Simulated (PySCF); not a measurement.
Match the calculated data to a structure.

All candidates are C6H9NO2.

- NMR, other nuclei: isotropic shieldings of nuclei other than C and H, by class: -125 (1 N), -112 (1 O), 153 (1 O) ppm [GIAO PBE0/pcSseg-1]
- 1H NMR: chemical shifts (computed TMS as zero) by class: 7.21 (1 H), 4.42 (1 H), 4.35 (1 H), 3.83 (3 H), 3.72 (1 H), 2.24 (1 H), 1.93 (1 H) ppm [GIAO PBE0/pcSseg-1]
- UV, strongest line: among the 6 lowest singlet transitions: S6 at 7.20 eV (172 nm, f = 0.085) [TDDFT PBE0/def2-SVPD]
- Triplet: lowest triplet excitation (Tamm–Dancoff): 4.38 eV [TDA PBE0/def2-SVPD]
- 13C NMR: chemical shifts (computed TMS as zero) by class: 177.1 (1 C), 165.6 (1 C), 67.0 (1 C), 62.0 (1 C), 53.7 (1 C), 28.8 (1 C) ppm [GIAO PBE0/pcSseg-1]
- Polarisability: 80.7 au [PBE0/def2-SVPD]
- Rotational structure: rotational constants A, B, C: 3.090, 1.207, 1.089 GHz [GFN2-xTB]
- Dipole: 2.14 D [PBE0/def2-SVPD]
- UV, first state: lowest singlet excitation: 5.21 eV (238 nm, f = 0.005) [TDDFT PBE0/def2-SVPD]

Electronic properties: PySCF, gas phase, density fitting. Levels stand in brackets. One conformer (not necessarily the lowest) at the GFN2-xTB geometry, without solvent, vibrations or thermal averaging. Each NMR value is the plain mean over a class of atoms that symmetry, rotation or inversion makes alike.

Task: Which candidate is it?
A. `[H]/N=C\[C@H]1CCCOC1=O`
B. `[H]/N=C\[C@H]1COCCC1=O`
C. `COC(=O)[C@@H]1C=NCC1`
D. `[H]/N=C1/CC[C@@H]1C(=O)OC`

Result: C. It is `COC(=O)[C@@H]1C=NCC1`. Numbering: `[CH3:1][O:2][C:3](=[O:4])[C@@H:5]1[CH:6]=[N:7][CH2:8][CH2:9]1`. Its formula, C6H9NO2, gives 3 degrees of unsaturation: 1 ring and 2 π bonds in the structure found. 6 carbons fall into 6 classes; from least to most shielded: ester carbonyl carbon [C3] (177.1 ppm), imine carbon [C6] (165.6 ppm), ring sp3 carbon bound to nitrogen [C8] (67.0 ppm), sp3 carbon next to a carbonyl [C5] (62.0 ppm), methoxy carbon [C1] (53.7 ppm), ring CH2 carbon [C9] (28.8 ppm). Hydrogen classes from least to most shielded: 1 H on an imine carbon, C6 (7.21 ppm), 1 H on an sp3 carbon bound to nitrogen, C8 (4.42 ppm), 1 H on an sp3 carbon bound to nitrogen, C8 (4.35 ppm), 3 H on a methoxy carbon, C1 (3.83 ppm, a mean of values up to 0.7 ppm apart in this geometry), 1 H on an sp3 carbon next to a carbonyl, C5 (3.72 ppm), 1 H on a ring CH2 carbon, C9 (2.24 ppm), 1 H on a ring CH2 carbon, C9 (1.93 ppm). The other shieldings belong to: -125 ppm, imine nitrogen [N7]; -112 ppm, ester carbonyl oxygen [O4]; 153 ppm, ester single-bonded oxygen [O2]. S1 is mainly HOMO→LUMO (weight 0.90); the largest Löwdin shares of the orbital it empties are 0.55 on the imine nitrogen, 0.10 on the imine carbon, 0.08 on the sp3 carbon next to a carbonyl and 0.08 on the sp3 carbon bound to nitrogen, of the orbital it fills 0.23 on the imine nitrogen, 0.22 on the imine carbon, 0.15 on the ester carbonyl carbon and 0.12 on the ester carbonyl oxygen. The optimised geometry has point group C1 and is an asymmetric top.

The others, at the same levels:
- `[H]/N=C\[C@H]1CCCOC1=O` fails: its computed 13C shifts are 170.2 (1 C), 165.3 (1 C), 71.2 (1 C), 45.7 (1 C), 29.2 (1 C), 26.7 (1 C) ppm, 1H shifts are 12.96 (1 H), 7.67 (1 H), 4.65 (1 H), 4.32 (1 H), 2.88 (1 H), 2.20 (1 H), 1.83 (1 H), 1.68 (1 H), 1.68 (1 H) ppm and rotational constant A is 2.802 GHz (against 3.090 GHz).
- `[H]/N=C1/CC[C@@H]1C(=O)OC` fails: its computed 13C shifts are 177.4 (1 C), 175.1 (1 C), 58.3 (1 C), 53.6 (1 C), 38.2 (1 C), 14.1 (1 C) ppm, 1H shifts are 10.96 (1 H), 3.97 (3 H), 3.69 (1 H), 3.11 (1 H), 3.01 (1 H), 2.65 (1 H), 1.91 (1 H) ppm and rotational constant A is 2.962 GHz (against 3.090 GHz).
- `[H]/N=C\[C@H]1COCCC1=O` fails: its computed 13C shifts are 210.2 (1 C), 172.5 (1 C), 76.9 (1 C), 74.6 (1 C), 68.4 (1 C), 48.5 (1 C) ppm, 1H shifts are 11.09 (1 H), 8.14 (1 H), 4.52 (1 H), 4.28 (1 H), 3.72 (1 H), 3.62 (1 H), 2.78 (1 H), 2.64 (1 H), 2.11 (1 H) ppm and lowest singlet excitation is 4.28 eV (290 nm, f = 0.000) (against 5.21 eV).

Each candidate is one conformer, not necessarily the lowest. Dipoles, sizes and rotational constants follow the conformer. The torsions of the flexible species, by atom-mapped SMILES:
- `[H]/[N:9]=[C:8]1\[C@@H:5]([C:3]([O:2][CH3:1])=[O:4])[CH2:6][CH2:7]1`: C1–O2–C3–O4 -2°, O2–C3–C5–C6 180°

The conformers of `COC(=O)[C@@H]1C=NCC1`, `[H]/N=C\[C@H]1CCCOC1=O` and `[H]/N=C\[C@H]1COCCC1=O` aren't listed.

Wall time of the runs with 18 atoms in the input: PBE0/pcSseg-1 NMR shielding (4 runs), 25 to 72 s each; TDDFT PBE0/def2-SVPD (2 runs), 44 to 95 s each. They ran on one thread of Arm Neoverse N1 or Arm Neoverse V2 (where recorded). Each time covers all that its run computed. Some hosts were shared with other jobs, which can slow a run.
